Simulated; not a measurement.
GaCl2(tBu) (C₄H₉Cl₂Ga), relaxed as a singlet with RKS PBE0-D4/def2-SVP, starting from the GFN2-xTB geometry. Force threshold 0.02 eV/Å.

Start:

```xyz
16

Ga    1.6113    0.9579    0.7026
Cl    3.5496    0.7840   -0.1347
Cl    1.4962    2.2213    2.4021
C    -0.0951   -0.0585   -0.0512
C    -0.5529   -1.0613    1.0034
C     0.3189   -0.7603   -1.3373
C    -1.1883    0.9741   -0.3036
H    -1.4620   -1.5660    0.6716
H     0.2163   -1.8153    1.1808
H    -0.7680   -0.5542    1.9461
H     1.1334   -1.4621   -1.1490
H     0.6579   -0.0366   -2.0806
H    -0.5239   -1.3142   -1.7537
H    -0.8823    1.6813   -1.0769
H    -1.4068    1.5310    0.6099
H    -2.1045    0.4788   -0.6293
```

```json
{"step": "1", "energy (eV)": "-81684.1415", "largest force component (eV/Å)": "1.700", "SCF passes": "15"}
{"step": "2", "energy (eV)": "-81684.2948", "largest force component (eV/Å)": "0.643", "SCF passes": "19"}
{"step": "3", "energy (eV)": "-81684.3084", "largest force component (eV/Å)": "0.163", "SCF passes": "19"}
{"step": "4", "energy (eV)": "-81684.3097", "largest force component (eV/Å)": "0.019", "SCF passes": "14"}
```

Force components are those of the run's own axes.

End:

```xyz
16

Ga    1.5264    0.9090    0.6761
Cl    3.5045    0.7473   -0.1573
Cl    1.3952    2.1890    2.4029
C    -0.0563   -0.0396   -0.0440
C    -0.5094   -1.0417    1.0198
C     0.3248   -0.7559   -1.3363
C    -1.1524    0.9965   -0.2948
H    -1.4154   -1.5711    0.6707
H     0.2550   -1.8088    1.2241
H    -0.7638   -0.5509    1.9728
H     1.1306   -1.4904   -1.1832
H     0.6615   -0.0551   -2.1162
H    -0.5503   -1.3004   -1.7358
H    -0.8644    1.7299   -1.0652
H    -1.4175    1.5509    0.6192
H    -2.0686    0.4913   -0.6527
```

By distances, no bond broke or formed. The bond that changes most is Ga1–C4, from 2.12 to 1.98 Å (atoms count from 1).

No frequencies were taken in this run, so the end may be a saddle point.

Run time 35 s (4 threads of Intel Xeon on a shared host).
